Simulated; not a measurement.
Species: In3+. Configuration: [Kr] 4d10 (the NIST ground configuration).

Calculated with a radial shooting solver on a logarithmic mesh with Libxc functionals: Dirac Kohn-Sham, PBE, spin-unpolarised, spherical densities, finite nucleus; Fermi nuclear charge, rms radius 4.6156 fm.

Energy parts (eV):
| part | energy |
|---|---|
| total | -160033.622 |
| kinetic | 168149.473 |
| electron-nucleus | -386994.402 |
| Hartree | 63143.289 |
| exchange-correlation | -4331.982 |

Orbitals (lengths in bohr, moments of r in powers of bohr):
| orbital | occ. | eigenvalue (eV) | <r> | <r^4> | <r^2> |
|---|---|---|---|---|---|
| 1s1/2 | 2 | -27765.16 | 0.02971 | 3.718e-06 | 0.001195 |
| 2s1/2 | 2 | -4181.274 | 0.1281 | 0.0006502 | 0.01941 |
| 2p1/2 | 2 | -3901.350 | 0.1085 | 0.0004205 | 0.01445 |
| 2p3/2 | 4 | -3690.466 | 0.1137 | 0.0004910 | 0.01577 |
| 3s1/2 | 2 | -817.5037 | 0.3483 | 0.02951 | 0.1389 |
| 3p1/2 | 2 | -704.5181 | 0.3394 | 0.02883 | 0.1339 |
| 3p3/2 | 4 | -666.4266 | 0.3505 | 0.03257 | 0.1426 |
| 3d3/2 | 4 | -466.5845 | 0.3223 | 0.02836 | 0.1235 |
| 3d5/2 | 6 | -458.7809 | 0.3258 | 0.02948 | 0.1261 |
| 4s1/2 | 2 | -149.1949 | 0.8479 | 0.9903 | 0.8141 |
| 4p1/2 | 2 | -112.2959 | 0.9003 | 1.336 | 0.9267 |
| 4p3/2 | 4 | -105.6433 | 0.9302 | 1.525 | 0.9893 |
| 4d3/2 | 4 | -48.4089 | 1.142 | 4.320 | 1.545 |
| 4d5/2 | 6 | -47.5216 | 1.156 | 4.541 | 1.584 |
| 5s1/2 | 0 | -33.0547 | 2.223 | 44.89 | 5.539 |
| 5p1/2 | 0 | -25.1807 | 2.559 | 79.82 | 7.349 |
| 5p3/2 | 0 | -24.4394 | 2.627 | 88.24 | 7.741 |

The highest occupied level is 4d5/2 at -47.522 eV. The electron density at the nucleus is 1.747e+05 e/bohr^3.

Time and hardware: the calculation behind this took 0.17 s of wall time on one thread (processor not recorded).
